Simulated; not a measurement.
All-electron atom: the astatine ion At5+ in [Hg]. Calculated with a radial shooting solver on a logarithmic mesh with Libxc functionals: Dirac Kohn-Sham, BLYP, spin-unpolarised, spherical densities, point nucleus. Some entries of the table are withheld. Estimate them.

| orbital | occ. | eigenvalue (eV) | <r> (bohr) |
|---|---|---|---|
| 1s1/2 | 2 | -95822.94 | 0.01528 |
| 2s1/2 | 2 | -17400.17 | 0.06355 |
| 2p1/2 | 2 | -16732.61 | (1) |
| 2p3/2 | 4 | -14131.09 | (2) |
| 3s1/2 | 2 | (3) | 0.1652 |
| 3p1/2 | 2 | -3984.518 | 0.1559 |
| 3p3/2 | 4 | -3398.044 | 0.1728 |
| 3d3/2 | 4 | (4) | (5) |
| 3d5/2 | 6 | (6) | (7) |
| 4s1/2 | 2 | -1051.253 | 0.3630 |
| 4p1/2 | 2 | -919.0201 | 0.3632 |
| 4p3/2 | 4 | -772.5050 | 0.3983 |
| 4d3/2 | 4 | -558.5640 | 0.4000 |
| 4d5/2 | 6 | -531.2532 | 0.4110 |
| 4f5/2 | 6 | -252.4284 | 0.4148 |
| 4f7/2 | 8 | -245.9285 | 0.4207 |
| 5s1/2 | 2 | -240.5551 | 0.7882 |
| 5p1/2 | 2 | (8) | 0.8331 |
| 5p3/2 | 4 | (9) | 0.9176 |
| 5d3/2 | 4 | (10) | 1.085 |
| 5d5/2 | 6 | (11) | 1.118 |
| 6s1/2 | 2 | -68.9184 | 1.781 |

Answer. 
(1) 2p1/2 <r> (bohr): 0.05195
(2) 2p3/2 <r> (bohr): 0.06125
(3) 3s1/2 eigenvalue (eV): -4286.198
(4) 3d3/2 eigenvalue (eV): -2908.188
(5) 3d3/2 <r> (bohr): 0.1498
(6) 3d5/2 eigenvalue (eV): -2784.905
(7) 3d5/2 <r> (bohr): 0.1548
(8) 5p1/2 eigenvalue (eV): -193.2627
(9) 5p3/2 eigenvalue (eV): -163.2313
(10) 5d3/2 eigenvalue (eV): -95.7570
(11) 5d5/2 eigenvalue (eV): -91.7192

Run time: the calculation behind this took 0.21 s of wall time on one thread (processor not recorded).
